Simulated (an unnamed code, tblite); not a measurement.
Forces on trans-PdBr2(CNMe)2 (C4H6Br2N2Pd) at its B3LYP-D4/def2-SVP geometry. Charge 0, multiplicity 1.

In the def2 sets Pd takes a core potential; there is no spin–orbit coupling. The xTB rows come from tblite. No other spin state of charge 0 was run.

GFN1-xTB (tblite), largest force 0.93 eV/Å:

```xyz
15
positions Å, forces eV/Å
Br    0.919   -2.297   -0.137   -0.259    0.647    0.039
Br   -0.919    2.296    0.138    0.259   -0.648   -0.039
C    -1.462   -0.512   -1.212    0.689    0.240    0.571
C    -3.378   -1.187   -2.796   -0.219   -0.081   -0.199
C     1.461    0.512    1.212   -0.689   -0.240   -0.571
C     3.378    1.187    2.795    0.219    0.078    0.199
N    -2.326   -0.816   -1.927    0.003    0.000    0.004
N     2.326    0.816    1.928   -0.003   -0.001   -0.004
Pd    0.000    0.000    0.000    0.000    0.001    0.000
H    -3.696   -2.217   -2.576    0.102    0.248   -0.014
H    -3.035   -1.131   -3.839   -0.039    0.003    0.267
H    -4.231   -0.505   -2.659    0.225   -0.145    0.003
H     3.064    1.047    3.840    0.031    0.017   -0.267
H     3.636    2.245    2.636   -0.088   -0.253    0.001
H     4.262    0.562    2.597   -0.232    0.133    0.011
```

GFN2-xTB (tblite), largest force 0.53 eV/Å:

```
Br -0.101 0.252 0.015
Br 0.101 -0.252 -0.015
C 0.162 0.055 0.133
C 0.328 0.115 0.266
C -0.161 -0.055 -0.133
C -0.328 -0.116 -0.265
N -0.398 -0.141 -0.326
N 0.398 0.141 0.325
Pd 0.000 0.001 0.000
H 0.173 0.290 0.021
H 0.004 0.018 0.339
H 0.306 -0.137 0.043
H -0.011 0.004 -0.340
H -0.158 -0.297 -0.036
H -0.314 0.123 -0.027
```

PBE-D4/def2-TZVP (unnamed code), largest force 0.85 eV/Å:

```
Br -0.055 0.137 0.008
Br 0.055 -0.137 -0.008
C 0.635 0.221 0.525
C -0.027 -0.009 -0.024
C -0.635 -0.221 -0.525
C 0.027 0.010 0.024
N -0.378 -0.132 -0.310
N 0.378 0.132 0.310
Pd 0.000 0.000 0.000
H 0.031 0.053 0.003
H -0.001 0.003 0.060
H 0.056 -0.025 0.008
H 0.000 0.001 -0.060
H -0.028 -0.054 -0.006
H -0.057 0.023 -0.005
```

Wall time with 15 atoms in the input: PBE-D4/def2-TZVP single point in the unnamed code, 9.5 s on 4 threads, on Arm Neoverse V1. The hosts were shared, and the unnamed code was a development build.
